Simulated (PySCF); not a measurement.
Intended: C2H2Cl, charge -1, singlet, at a GFN2-xTB geometry (in this run its highest filled SCF level lies above zero, so its values depend strongly on the basis, on diffuse functions most of all), PySCF with B3LYP/def2-SV(P).

Here is a job for PySCF.
```python
from pyscf import gto, scf, dft

mol = gto.Mole()
mol.atom = '''
    C    -0.11782134    0.97244023    0.00402460
    C     1.20949826    1.06784053    0.01132795
    Cl   -0.59700984   -0.85895942   -0.00717248
    H     1.97685805    0.28124257    0.01154024
    H     1.62224777    2.07938296    0.01827654
'''
mol.basis = 'def2-sv(p)'
mol.charge = -1
mol.verbose = 4
mol.build()

mf = dft.RKS(mol)
mf0 = mf
mf = mf0.density_fit(auxbasis='def2-universal-jkfit')
mf0.xc = 'b3lyp'
mf.kernel()
```

Output, abridged:

```
PySCF version 2.14.0

[INPUT] verbose = 4
[INPUT] num. atoms = 5
[INPUT] num. electrons = 32
[INPUT] charge = -1
[INPUT] spin (= nelec alpha-beta = 2S) = 0
[INPUT] symmetry False subgroup None
[INPUT] Mole.unit = angstrom
[INPUT] Symbol           X                Y                Z      unit          X                Y                Z       unit  Magmom
[INPUT]  1 C     -0.117821340000   0.972440230000   0.004024600000 AA   -0.222650064229   1.837645707209   0.007605391761 Bohr   0.0
[INPUT]  2 C      1.209498260000   1.067840530000   0.011327950000 AA    2.285620459538   2.017926146410   0.021406723053 Bohr   0.0
[INPUT]  3 Cl    -0.597009840000  -0.858959420000  -0.007172480000 AA   -1.128185091270  -1.623198055915  -0.013554022834 Bohr   0.0
[INPUT]  4 H      1.976858050000   0.281242570000   0.011540240000 AA    3.735720301642   0.531471431869   0.021807893012 Bohr   0.0
[INPUT]  5 H      1.622247770000   2.079382960000   0.018276540000 AA    3.065603991486   3.929464302487   0.034537655105 Bohr   0.0

nuclear repulsion = 77.964858515188
number of shells = 24
number of NR pGTOs = 92
number of NR cGTOs = 50
basis = def2-sv(p)
ecp = {}

******** <class 'pyscf.df.df_jk.DFRKS'> ********
method = DFRKS
initial guess = minao
damping factor = 0
level_shift factor = 0
DIIS = <class 'pyscf.scf.diis.CDIIS'>
diis_start_cycle = 1
diis_space = 8
diis_damp = 0
SCF conv_tol = 1e-09
SCF conv_tol_grad = None
SCF max_cycles = 50
direct_scf = False
XC library pyscf.dft.libxc version 7.1.2
    S. Lehtola, C. Steigemann, M. J. T. Oliveira, and M. A. L. Marques,  SoftwareX 7, 1–5 (2018)
XC functionals = LDA,VWN
    P. A. M. Dirac,  Math. Proc. Cambridge Philos. Soc. 26, 376 (1930)
    F. Bloch,  Z. Phys. 57, 545 (1929)
    S. H. Vosko, L. Wilk, and M. Nusair,  Can. J. Phys. 58, 1200 (1980)
radial grids:
    Treutler-Ahlrichs [JCP 102, 346 (1995); DOI:10.1063/1.469408] (M4) radial grids

becke partition: Becke, JCP 88, 2547 (1988); DOI:10.1063/1.454033
pruning grids: <function nwchem_prune>
grids dens level: 3
symmetrized grids: False
atomic radii adjust function: <function treutler_atomic_radii_adjust>
small_rho_cutoff = 0
Set gradient conv threshold to 3.16228e-05
Initial guess from minao.
tot grids = 66736
init E= -535.126017370649
  HOMO = -0.249236646407522  LUMO = -0.0784003158033388  gap/eV = 4.64869
cycle= 1 E= -535.049372537223  delta_E= 0.0766  |g|= 0.482  |ddm|=  2.4
  HOMO = 0.162722957101696  LUMO = 0.28457858336181  gap/eV = 3.31586
cycle= 2 E= -534.99316907016  delta_E= 0.0562  |g|= 0.653  |ddm|=  2.6
  HOMO = 0.0686357813783007  LUMO = 0.212603984555344  gap/eV = 3.91757
cycle= 3 E= -535.117609797634  delta_E= -0.124  |g|= 0.133  |ddm|= 1.64
  HOMO = 0.0737960834974443  LUMO = 0.220331893398162  gap/eV = 3.98744
cycle= 4 E= -535.122346675675  delta_E= -0.00474  |g|= 0.0359  |ddm|= 0.227
  HOMO = 0.0692099033080056  LUMO = 0.218582865429117  gap/eV = 4.06465
cycle= 5 E= -535.122562939201  delta_E= -0.000216  |g|= 0.0244  |ddm|= 0.0782
  HOMO = 0.0707983336981992  LUMO = 0.218762709756522  gap/eV = 4.02632
cycle= 6 E= -535.122725196429  delta_E= -0.000162  |g|= 0.00509  |ddm|= 0.0404
  HOMO = 0.0706282484367979  LUMO = 0.218665074615618  gap/eV = 4.02829
cycle= 7 E= -535.122734447889  delta_E= -9.25e-06  |g|= 0.000614  |ddm|= 0.0121
  HOMO = 0.0706381182457956  LUMO = 0.21865655818551  gap/eV = 4.02779
cycle= 8 E= -535.122734547961  delta_E= -1e-07  |g|= 0.000128  |ddm|= 0.00103
  HOMO = 0.0706303782381972  LUMO = 0.21864415812638  gap/eV = 4.02766
cycle= 9 E= -535.122734553409  delta_E= -5.45e-09  |g|= 1.97e-05  |ddm|= 0.000304
  HOMO = 0.0706270392648731  LUMO = 0.218641960017642  gap/eV = 4.02769
cycle= 10 E= -535.122734553556  delta_E= -1.48e-10  |g|= 3.1e-06  |ddm|= 6.86e-05
  HOMO = 0.070626851396888  LUMO = 0.218641899333391  gap/eV = 4.02769
Extra cycle  E= -535.122734553556  delta_E= -3.41e-13  |g|= 3.09e-06  |ddm|= 9.32e-06
converged SCF energy = -535.122734553556
```

**Question.** Find the mistake and give the fix.

**Answer.** xc was set on the first object after density_fit() had made a second one. The run ends without an error, but with the wrong result: -535.12273 Eh against -537.35337 Eh for the correct input (2.23 Eh). Signs: functional in use LDA,VWN in place of b3lyp. Mend: set xc ahead of density_fit(), or drop density fitting and set xc on the one remaining object, as below (the correct energy quoted is from this input, without density fitting).
```diff
 mf = dft.RKS(mol)
-mf0 = mf
-mf = mf0.density_fit(auxbasis='def2-universal-jkfit')
-mf0.xc = 'b3lyp'
+mf.xc = 'b3lyp'
 mf.kernel()
```
